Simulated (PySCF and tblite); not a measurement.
The numbers below are computed, except where a source is named.
C9H14O, numbered as in [CH3:1][CH2:2][C@H:3]1[C:4](=[O:5])[C@H:6]2[CH2:7][CH2:8][C@@H:9]1[CH2:10]2.

Conformers came from 60 starts (ETKDG and KDG, MMFF94s, GFN2-xTB); geometries are GFN2-xTB. Weights use PBE0-D3(BJ)/def2-SVP (IEF-PCM, chloroform) energies plus GFN2-xTB zero-point and thermal terms (modes under about 100 cm⁻¹ blended into free rotors). Symmetry numbers and mirror images are counted. Conformers within 3 kcal/mol (GFN2-xTB free energy) were kept, 6 at most. Of two unlike H on one atom, a is the less shielded (wB97X-D/pcSseg-1 (IEF-PCM, chloroform)). Run with PySCF (density fitting) and tblite.

An NOE distance is ⟨r⁻⁶⟩^(−1/6) over all pairs of like atoms and, for the average, over conformers.

Torsions listed: C1–C2–C3–C9. The 5-ring runs over atoms 3–4–6–10–9. The 5-ring runs over atoms 6–7–8–9–10.

```tsv
conformer	shape	weight %
1	5-ring between envelope and twist (ring torsions 30, -53, 56, -39, 6°); 5-ring envelope (ring torsions -4, 38, -57, 54, -32°); -63°	75.3
2	5-ring between envelope and twist (ring torsions 30, -52, 56, -39, 6°); 5-ring envelope (ring torsions -3, 38, -56, 54, -33°); -165°	24.5
3	5-ring between envelope and twist (ring torsions 30, -53, 56, -39, 6°); 5-ring envelope (ring torsions -3, 38, -57, 55, -33°); 100°	0.2
```

Which H–H contacts under 3.5 Å would NOEs report (pairs on one atom left out) at 298.15 K?


```json
{"pair": "H2b ··· H8a", "in 1 (Å)": "2.15", "in 2 (Å)": "2.71", "in 3 (Å)": "3.83", "average (Å)": "2.22"}
{"pair": "H7a ··· H8b", "in 1 (Å)": "2.33", "in 2 (Å)": "2.33", "in 3 (Å)": "2.33", "average (Å)": "2.33"}
{"pair": "H7b ··· H8a", "in 1 (Å)": "2.38", "in 2 (Å)": "2.38", "in 3 (Å)": "2.39", "average (Å)": "2.38"}
{"pair": "H6 ··· H7a", "in 1 (Å)": "2.47", "in 2 (Å)": "2.47", "in 3 (Å)": "2.47", "average (Å)": "2.47"}
{"pair": "H8b ··· H9", "in 1 (Å)": "2.47", "in 2 (Å)": "2.47", "in 3 (Å)": "2.47", "average (Å)": "2.47"}
{"pair": "H3 ··· H9", "in 1 (Å)": "2.48", "in 2 (Å)": "2.48", "in 3 (Å)": "2.48", "average (Å)": "2.48"}
{"pair": "H3 ··· H10a", "in 1 (Å)": "2.48", "in 2 (Å)": "2.50", "in 3 (Å)": "2.45", "average (Å)": "2.49"}
{"pair": "H2a ··· H3", "in 1 (Å)": "2.43", "in 2 (Å)": "3.03", "in 3 (Å)": "2.71", "average (Å)": "2.51"}
{"pair": "H8b ··· H10b", "in 1 (Å)": "2.58", "in 2 (Å)": "2.59", "in 3 (Å)": "2.58", "average (Å)": "2.58"}
{"pair": "H1 ··· H2a", "in 1 (Å)": "2.61", "in 2 (Å)": "2.59", "in 3 (Å)": "2.61", "average (Å)": "2.60"}
{"pair": "H1 ··· H2b", "in 1 (Å)": "2.61", "in 2 (Å)": "2.61", "in 3 (Å)": "2.57", "average (Å)": "2.61"}
{"pair": "H9 ··· H10b", "in 1 (Å)": "2.64", "in 2 (Å)": "2.65", "in 3 (Å)": "2.65", "average (Å)": "2.65"}
{"pair": "H9 ··· H10a", "in 1 (Å)": "2.65", "in 2 (Å)": "2.65", "in 3 (Å)": "2.65", "average (Å)": "2.65"}
{"pair": "H6 ··· H10b", "in 1 (Å)": "2.67", "in 2 (Å)": "2.67", "in 3 (Å)": "2.67", "average (Å)": "2.67"}
{"pair": "H6 ··· H10a", "in 1 (Å)": "2.67", "in 2 (Å)": "2.66", "in 3 (Å)": "2.66", "average (Å)": "2.67"}
{"pair": "H8a ··· H9", "in 1 (Å)": "2.69", "in 2 (Å)": "2.68", "in 3 (Å)": "2.68", "average (Å)": "2.68"}
{"pair": "H6 ··· H7b", "in 1 (Å)": "2.70", "in 2 (Å)": "2.70", "in 3 (Å)": "2.69", "average (Å)": "2.70"}
{"pair": "H7a ··· H10b", "in 1 (Å)": "2.71", "in 2 (Å)": "2.70", "in 3 (Å)": "2.69", "average (Å)": "2.71"}
{"pair": "H2a ··· H8a", "in 1 (Å)": "3.71", "in 2 (Å)": "2.26", "in 3 (Å)": "2.48", "average (Å)": "2.79"}
{"pair": "H1 ··· H3", "in 1 (Å)": "2.89", "in 2 (Å)": "2.75", "in 3 (Å)": "3.80", "average (Å)": "2.85"}
{"pair": "H2b ··· H3", "in 1 (Å)": "3.05", "in 2 (Å)": "2.58", "in 3 (Å)": "2.24", "average (Å)": "2.87"}
{"pair": "H7a ··· H8a", "in 1 (Å)": "2.92", "in 2 (Å)": "2.92", "in 3 (Å)": "2.93", "average (Å)": "2.92"}
{"pair": "H7b ··· H8b", "in 1 (Å)": "2.96", "in 2 (Å)": "2.96", "in 3 (Å)": "2.96", "average (Å)": "2.96"}
{"pair": "H1 ··· H9", "in 1 (Å)": "2.94", "in 2 (Å)": "4.65", "in 3 (Å)": "4.52", "average (Å)": "3.07"}
{"pair": "H2b ··· H7b", "in 1 (Å)": "3.02", "in 2 (Å)": "4.30", "in 3 (Å)": "4.70", "average (Å)": "3.15"}
{"pair": "H2b ··· H9", "in 1 (Å)": "3.45", "in 2 (Å)": "2.76", "in 3 (Å)": "3.65", "average (Å)": "3.16"}
{"pair": "H1 ··· H8a", "in 1 (Å)": "3.32", "in 2 (Å)": "4.65", "in 3 (Å)": "2.59", "average (Å)": "3.45"}
```

Longer pairs under the limit may be missing.

Which contact betrays a minor conformer?

H2a ··· H8a: 3.71 Å in the leading conformer but 2.79 Å on average, because conformer 2 (24.5 %) brings it to 2.26 Å and r⁻⁶ weighs short distances heavily.

In a model where alignment follows shape alone (order matrix 0.001 × (3G/tr G − 1)/2, G the second moments of the atom positions; splitting J + 2D), what are the one-bond C–H dipolar couplings D?

H1 1.2 Hz (0.9 in conformer 1), H2b 4.1 Hz (3.9 in conformer 1), H2a 3.0 Hz (2.6 in conformer 1), H3 3.5 Hz (3.5 in conformer 1), H6 -3.5 Hz (-5.0 in conformer 1), H7b 3.5 Hz (4.0 in conformer 1), H7a -7.4 Hz (-6.7 in conformer 1), H8a -2.6 Hz (-2.8 in conformer 1), H8b 0.4 Hz (1.8 in conformer 1), H9 2.3 Hz (1.5 in conformer 1), H10b -3.9 Hz (-2.5 in conformer 1), H10a 4.4 Hz (4.6 in conformer 1).

Time and hardware: the calculation behind this (24 atoms in its input) took 5.4 min of wall time on one thread of Arm Neoverse V1. The host was shared, so the time is rough.
